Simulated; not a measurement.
Fractional charge and spin in the 6d shell of hassium: the spin-up occupation runs from 3 to 4 and the spin-down occupation from 1 to 2; the fullest corner is Hs, [Rn] 5f14 7s2 6d(up 4, down 2). All-electron calculation, scalar-relativistic Kohn-Sham, PBE, spin-polarised, spherical densities, point nucleus. Program: a radial shooting solver on a logarithmic mesh with Libxc functionals. Energy (eV) minus the two flat planes that join the four corners (they meet along the diagonal where the two added fractions sum to one electron); zero is where a piecewise linear energy would lie.

| down \ up | 3 | 3.25 | 3.5 | 3.75 | 4 |
|---|---|---|---|---|---|
| 1 | 0.000 | -0.950 | -1.257 | -0.935 | 0.000 |
| 1.25 | -0.928 | -1.203 | -0.852 | 0.111 | -0.811 |
| 1.5 | -1.227 | -0.844 | 0.147 | -0.747 | -1.067 |
| 1.75 | -0.912 | 0.110 | -0.754 | -1.048 | -0.790 |
| 2 | 0.000 | -0.834 | -1.098 | -0.812 | 0.000 |

Corners above the fullest one (they belong to Hs+ and the next ion): (up 4, down 1) 8.690 eV, (up 3, down 2) 9.863 eV, (up 3, down 1) 28.464 eV. With half an added electron in each spin the energy lies 0.147 eV from the planes, and with half an added electron in spin up alone -1.257 eV. The planes are only a guide here: the flat-plane condition holds for ground states with one frontier orbital, while this shell is degenerate and averaged over m.

Cost: 25 timed runs behind this took 0.38 to 0.41 s of wall time each (median 0.4 s), on one thread (processor not recorded).
